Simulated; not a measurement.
Q: Fm3+, configuration [Rn] 5f9 6d2 (not the ground configuration). Method: Dirac Kohn-Sham, exchange-only LDA, spin-unpolarised, spherical densities, finite nucleus; open shells fill j = l - 1/2 first; Fermi nuclear charge, rms radius 5.89 fm (estimated from 0.836 A^(1/3) + 0.57 fm); computed with a radial shooting solver on a logarithmic mesh with Libxc functionals. Some entries of the table are withheld. Estimate them.

| orbital | occ. | eigenvalue (hartree) | <1/r> (bohr^-1) |
|---|---|---|---|
| 1s1/2 | 2 | -5221.113 | 143.3 |
| 2s1/2 | 2 | -1008.681 | 36.99 |
| 2p1/2 | 2 | -977.3709 | 37.08 |
| 2p3/2 | 4 | -762.7663 | 25.11 |
| 3s1/2 | 2 | -262.2814 | 13.31 |
| 3p1/2 | 2 | -247.5598 | 13.25 |
| 3p3/2 | 4 | -197.0511 | 10.07 |
| 3d3/2 | 4 | -173.7216 | (1) |
| 3d5/2 | 6 | -164.0088 | (2) |
| 4s1/2 | 2 | -70.96292 | 5.715 |
| 4p1/2 | 2 | -64.08264 | 5.615 |
| 4p3/2 | 4 | -50.36029 | 4.520 |
| 4d3/2 | 4 | -39.44668 | 4.350 |
| 4d5/2 | 6 | -37.00971 | 4.145 |
| 4f5/2 | 6 | -22.61721 | 3.908 |
| 4f7/2 | 8 | -21.94003 | 3.831 |
| 5s1/2 | 2 | (3) | (4) |
| 5p1/2 | 2 | -14.58614 | 2.494 |
| 5p3/2 | 4 | -10.99589 | 2.075 |
| 5d3/2 | 4 | (5) | 1.861 |
| 5d5/2 | 6 | (6) | 1.779 |
| 6s1/2 | 2 | -3.48865 | 1.112 |
| 6p1/2 | 2 | -2.59250 | 1.002 |
| 6p3/2 | 4 | -1.96329 | 0.8250 |
| 5f5/2 | 6 | -1.59690 | 1.315 |
| 5f7/2 | 3 | -1.51330 | 1.282 |
| 6d3/2 | 2 | -0.96728 | 0.5953 |
| 7s1/2 | 0 | -0.94012 | 0.4488 |
| 6d5/2 | 0 | -0.91702 | 0.5663 |
| 7p1/2 | 0 | -0.73051 | (7) |
| 7p3/2 | 0 | -0.62897 | (8) |
| 7d3/2 | 0 | (9) | 0.2524 |
| 7d5/2 | 0 | (10) | 0.2455 |
| 6f5/2 | 0 | -0.34230 | 0.2605 |
| 6f7/2 | 0 | -0.34004 | 0.2583 |

A: 
(1) 3d3/2 <1/r> (bohr^-1): 9.975
(2) 3d5/2 <1/r> (bohr^-1): 9.395
(3) 5s1/2 eigenvalue (hartree): -17.44557
(4) 5s1/2 <1/r> (bohr^-1): 2.603
(5) 5d3/2 eigenvalue (hartree): -6.78870
(6) 5d5/2 eigenvalue (hartree): -6.25273
(7) 7p1/2 <1/r> (bohr^-1): 0.3890
(8) 7p3/2 <1/r> (bohr^-1): 0.3407
(9) 7d3/2 eigenvalue (hartree): -0.39176
(10) 7d5/2 eigenvalue (hartree): -0.38107

Timing: the calculation behind this took 0.26 s of wall time on one thread (processor not recorded).
